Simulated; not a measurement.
Reaction (formal exchange of groups at the Se–B bond): `CB[Se]CF` + BH₃ → `B[Se]CF` + `BC`

Isolated molecules relaxed with PBE0-D4/def2-TZVP; ΔE leaves out vibrations. CBS: MP2 limit from def2 TZ/QZ plus the TZ coupled-cluster correction, frozen cores. This one scheme is used for every species. Functionals use def2-TZVPP. B3LYP here is the variant with VWN-RPA as its local correlation; programs differ in this. For Se outer-core shells are correlated without core-valence functions, which leaves a few kJ/mol of doubt a bond. Scalar relativity is left out up to krypton. Each species was taken in one conformer, which may not be the lowest.

`CB[Se]CF`:

Z-matrix (Å, degrees):
```
C
B 1 1.556
H 1 1.097 2 109.1
H 1 1.096 2 109.7 3 114.8
H 1 1.091 2 115.5 3 -122.2
Se 2 1.914 1 121.1 3 121.7
H 2 1.197 1 122.3 3 -58.8
C 6 1.951 2 100.0 1 -178.7
F 8 1.369 6 111.3 2 94.8
H 8 1.091 6 107.9 2 -146.0
H 8 1.090 6 108.2 2 -25.2
```

BH₃:

Z-matrix (Å, degrees):
```
B
H 1 1.193
H 1 1.193 2 120.0
H 1 1.193 2 120.0 3 180.0
```

`B[Se]CF`:

Z-matrix (Å, degrees):
```
C
Se 1 1.956
F 1 1.367 2 111.0
H 1 1.091 2 108.0 3 119.1
H 1 1.090 2 108.1 3 -120.0
B 2 1.893 1 100.4 3 98.5
H 6 1.191 2 116.8 1 -179.5
H 6 1.192 2 119.9 1 1.2
```

`BC`:

Cartesian coordinates in Å:
```
B 0.374 0.796 0.015
C -0.288 -0.600 -0.090
H 1.567 0.913 0.024
H -0.291 1.783 0.157
H 0.312 -1.362 -0.592
H -0.366 -0.926 0.963
H -1.308 -0.603 -0.477
```

```
             level  ΔE (kJ/mol)  difference from CCSD(T)/CBS
         r2SCAN-D4         -7.2                         -3.5
           PBE0-D4         -6.4                         -2.7
            B2PLYP         -6.0                         -2.3
            r2SCAN         -7.9                         -4.2
             B3LYP         -9.1                         -5.4
     HF/def2-TZVPP         -2.9                          0.8
SCS-MP2/def2-TZVPP         -1.5                          2.2
CCSD(T)/def2-TZVPP         -3.4                          0.3
SCS-MP2/def2-QZVPP         -1.8                          1.9
     MP2/CBS(def2)         -1.4                          2.3
       CCSD(T)/CBS         -3.7                            0
```

Largest T1 diagnostic among the species: 0.013.

The D4 term adds +3.7 kJ/mol with B3LYP and +2.1 kJ/mol with PBE0; it sums over pairs of atoms, weighted by their polarisabilities, and B3LYP, whose exchange is more repulsive, gets the larger term.

CCSD(T)/CBS has its own doubt, a few kJ/mol and more with outer-core shells, so smaller differences from it don't rank the levels.

Wall-clock times of runs on species here (4 to 11 atoms): PBE0-D4/def2-TZVPP single point (4 runs), 0.45 to 4.1 s each on 2 to 4 threads; r2SCAN-D4/def2-TZVPP single point (4 runs), 0.9 to 7 s each on 2 to 4 threads; CCSD(T)/def2-QZVPP single point (2 runs), 4.6 to 6.5 s each on 2 threads, plus one NVIDIA H100 GPU for one of the runs; MP2/def2-QZVPP single point (2 runs), 28 to 31 s each on 2 to 4 threads; PBE0-D4/def2-TZVP vibrational analysis (3 runs), 3.5 s to 2.4 min each on 2 threads; CCSD(T)/def2-TZVPP single point (4 runs), 0.85 s to 5.4 min each on 2 to 4 threads. The processor was Arm Neoverse V1 (where recorded). Some hosts and some GPUs were shared with other jobs. The program was a development build.
